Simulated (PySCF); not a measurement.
Isomers of CH11FSi4.

All values: CAM-B3LYP/def2-SVPD (PySCF) at GFN2-xTB geometries, gas phase, one conformer each. Core orbitals are frozen in the response; Δα² is half the sum of the squared differences of the principal polarisabilities.

Question: Rank by dipole moment, lowest first.
A. `[F:1][SiH2:2][CH2:3][SiH:4]([SiH3:5])[SiH3:6]` with F1–Si2–C3–Si4 54°, Si2–C3–Si4–Si5 65°
B. `[F:1][CH2:2][SiH2:3][SiH2:4][SiH2:5][SiH3:6]` with F1–C2–Si3–Si4 -45°, C2–Si3–Si4–Si5 45°, Si3–Si4–Si5–Si6 47°
C. `[F:1][SiH2:2][SiH2:3][CH2:4][SiH2:5][SiH3:6]` with F1–Si2–Si3–C4 41°, Si2–Si3–C4–Si5 56°, Si3–C4–Si5–Si6 59°

Answer: B (1.37 D), C (1.59 D), A (1.98 D).

Question: Rank by polarisability anisotropy Δα, highest first.
A. `[F:1][CH2:2][Si@@H:3]([SiH3:4])[SiH2:5][SiH3:6]` with F1–C2–Si3–Si4 -67°, C2–Si3–Si5–Si6 -64°
B. `[F:1][SiH2:2][SiH2:3][CH:4]([SiH3:5])[SiH3:6]` with F1–Si2–Si3–C4 61°, Si2–Si3–C4–Si5 63°
C. `[F:1][SiH2:2][CH2:3][SiH:4]([SiH3:5])[SiH3:6]` with F1–Si2–C3–Si4 54°, Si2–C3–Si4–Si5 65°
D. `[F:1][Si@@H:2]([SiH3:3])[SiH2:4][CH2:5][SiH3:6]` with F1–Si2–Si4–C5 -44°, Si2–Si4–C5–Si6 -58°
E. `[CH3:1][Si@H:2]([F:3])[SiH:4]([SiH3:5])[SiH3:6]` with C1–Si2–Si4–Si5 123°

Answer: E (5.14 Å³), D (4.91 Å³), A (4.35 Å³), C (3.44 Å³), B (2.61 Å³).

All values together:

| SMILES | μ (D) | HOMO (eV) | LUMO (eV) | α (Å³) | Δα (Å³) |
| --- | --- | --- | --- | --- | --- |
| FC[Si@@H]([SiH3])[SiH2][SiH3] | 1.49 | -9.33 | 0.29 | 19.39 | 4.35 |
| F[Si@@H]([SiH3])[SiH2]C[SiH3] | 1.37 | -9.38 | -0.21 | 18.29 | 4.91 |
| F[SiH2][Si@H]([SiH3])C[SiH3] | 2.07 | -9.33 | -0.20 | 18.45 | 5.11 |
| F[SiH2][SiH2]C([SiH3])[SiH3] | 1.91 | -9.86 | 0.10 | 17.58 | 2.61 |
| F[SiH2]C[SiH]([SiH3])[SiH3] | 1.98 | -9.46 | 0.43 | 18.37 | 3.44 |
| FC[SiH2][SiH2][SiH2][SiH3] | 1.37 | -9.42 | 0.43 | 19.31 | 4.70 |
| C[Si@H](F)[SiH]([SiH3])[SiH3] | 1.70 | -9.38 | 0.12 | 19.07 | 5.14 |
| F[SiH2][SiH2]C[SiH2][SiH3] | 1.59 | -9.74 | 0.06 | 18.06 | 3.26 |

Conformers: `[F:1][CH2:2][Si@@H:3]([SiH3:4])[SiH2:5][SiH3:6]` with F1–C2–Si3–Si4 -67°, C2–Si3–Si5–Si6 -64°; `[F:1][Si@@H:2]([SiH3:3])[SiH2:4][CH2:5][SiH3:6]` with F1–Si2–Si4–C5 -44°, Si2–Si4–C5–Si6 -58°; `[F:1][SiH2:2][Si@H:3]([SiH3:4])[CH2:5][SiH3:6]` with F1–Si2–Si3–Si4 -22°, Si2–Si3–C5–Si6 -176°; `[F:1][SiH2:2][SiH2:3][CH:4]([SiH3:5])[SiH3:6]` with F1–Si2–Si3–C4 61°, Si2–Si3–C4–Si5 63°; `[F:1][SiH2:2][CH2:3][SiH:4]([SiH3:5])[SiH3:6]` with F1–Si2–C3–Si4 54°, Si2–C3–Si4–Si5 65°; `[F:1][CH2:2][SiH2:3][SiH2:4][SiH2:5][SiH3:6]` with F1–C2–Si3–Si4 -45°, C2–Si3–Si4–Si5 45°, Si3–Si4–Si5–Si6 47°; `[CH3:1][Si@H:2]([F:3])[SiH:4]([SiH3:5])[SiH3:6]` with C1–Si2–Si4–Si5 123°; `[F:1][SiH2:2][SiH2:3][CH2:4][SiH2:5][SiH3:6]` with F1–Si2–Si3–C4 41°, Si2–Si3–C4–Si5 56°, Si3–C4–Si5–Si6 59°.

Run times: 8 timed runs behind this (TDDFT CAM-B3LYP/def2-SVPD; inputs of 17 atoms) took 74 s to 2 min of wall time each (median 1.8 min), on one thread of various Arm Neoverse processors. The hosts were shared with other jobs, which can slow a run.
